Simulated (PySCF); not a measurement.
Substituent chemical shifts

Parent skeleton `[CH3:1][O:2][SiH:3]([F:4])[O:5][CH3:6]`; one hydrogen on atom 3 is replaced by X. Hydrogens on one atom are averaged.

Level of theory: NMR shieldings at PBE0/pcSseg-1/GIAO, GFN2-xTB geometry, in PySCF 2.14 (one averaged value for each set of equivalent atoms, no relativistic terms, one conformer, in vacuum).

Referencing at the same level of theory: TMS for ¹³C (σref 186.93), ²⁹Si (σref 349.16), ¹H (σref 31.72); ¹⁷O (σref 336.08) vs H2O; CFCl3 for ¹⁹F (σref 170.95).

**Question.** Give δ (ppm) for X = CHO, CF3, C2H5, cBu, OCOCH3, CH2F, COCH3, COOH, OCH3.

**Answer.** 
```
     X                 SMILES  C1/C6  O2/O5     Si3      F4  H(C1)/H(C6)
   CHO       CO[Si](F)(C=O)OC   54.2   26.4  -101.4  -165.5         4.07
   CF3  CO[Si](F)(OC)C(F)(F)F   54.7   24.7   -86.9  -161.2         4.06
  C2H5        CC[Si](F)(OC)OC   52.9   25.9   -49.4  -156.4         3.92
   cBu    CO[Si](F)(OC)C1CCC1   53.1   27.2   -56.9  -172.4         3.87
OCOCH3   CO[Si](F)(OC)OC(C)=O   54.0   20.7   -93.6  -165.8         4.08
  CH2F        CO[Si](F)(CF)OC   53.8   29.1   -65.0  -156.4         4.01
 COCH3    CO[Si](F)(OC)C(C)=O   54.3   27.0   -97.7  -165.5         4.08
  COOH    CO[Si](F)(OC)C(=O)O   53.7   29.5   -86.8  -153.4         4.14
  OCH3        CO[Si](F)(OC)OC   53.8   16.1   -92.5  -175.1         3.87
```

**Question.** Which position responds most, and to which substituents?

**Answer.** Si3: from -101.4 ppm with CHO to -49.4 ppm with C2H5.

Unscaled 19F shifts against computed CFCl3 carry errors that often reach 10 to 50 ppm. Unscaled 17O shifts of doubly bonded oxygen tend to come out too high, by tens of ppm or more. Experimental scales use liquid or dissolved standards, which lie at an offset from isolated H2O (liquid H2O: subtract about 36 ppm).

Timing: 9 timed runs behind this (PBE0/pcSseg-1 NMR shielding; inputs of 15 to 23 atoms) took 36 to 80 s of wall time each (median 53 s), on one thread of Arm Neoverse N1 or Arm Neoverse V1. The hosts were shared, so the times are rough.
